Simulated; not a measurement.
Results of a calculation; reference values are marked as such.
Ds, configuration [Hg] 5f14 6p5 6d9 7s1 7p1 (a chosen configuration; the ground configuration is not known). Level of theory: scalar-relativistic Kohn-Sham, BLYP, spin-polarised, spherical densities, point nucleus; open shells are filled with parallel spins first (spin-orbit coupling, left out, can overturn this in heavy ions) (a radial shooting solver on a logarithmic mesh with Libxc functionals).

Unscreened Slater integrals over Kohn-Sham orbitals (eV). They are taken over the spin-up orbitals.

\begin{tabular}{lr}
integral & value \\ \hline
F0(7p,7p) & 5.8435 \\
F2(7p,7p) & 3.0541 \\
F0(7p,6d) & 7.3594 \\
F2(7p,6d) & 2.2966 \\
G1(7p,6d) & 1.1957 \\
G3(7p,6d) & 0.88394 \\
F0(7p,7s) & 7.0324 \\
G1(7p,7s) & 3.1266 \\
F0(7p,6p) & 7.6006 \\
F2(7p,6p) & 1.4444 \\
G0(7p,6p) & 0.20187 \\
G2(7p,6p) & 0.27857 \\
F0(6d,6d) & 13.568 \\
F2(6d,6d) & 7.1241 \\
F4(6d,6d) & 4.7377 \\
F0(6d,7s) & 11.086 \\
G2(6d,7s) & 3.9720 \\
F0(6d,6p) & 15.817 \\
F2(6d,6p) & 7.6053 \\
G1(6d,6p) & 8.4233 \\
G3(6d,6p) & 5.2962 \\
F0(7s,7s) & 9.8357 \\
F0(7s,6p) & 12.025 \\
G1(7s,6p) & 1.3562 \\
F0(6p,6p) & 20.064 \\
F2(6p,6p) & 10.998 \\
\end{tabular}

Derived for the open shells (J is the average intra-shell exchange parameter used in DFT+U). 6p: J = F2/5 = 2.200 eV. 6d: Racah B = F2/49 - 5 F4/441 = 0.09167 eV, C = 35 F4/441 = 0.3760 eV, C/B = 4.10, F4/F2 = 0.665, J = (F2 + F4)/14 = 0.8473 eV. 7p: J = F2/5 = 0.6108 eV.

Time and hardware: the calculation behind this took 0.42 s on one thread (processor not recorded).
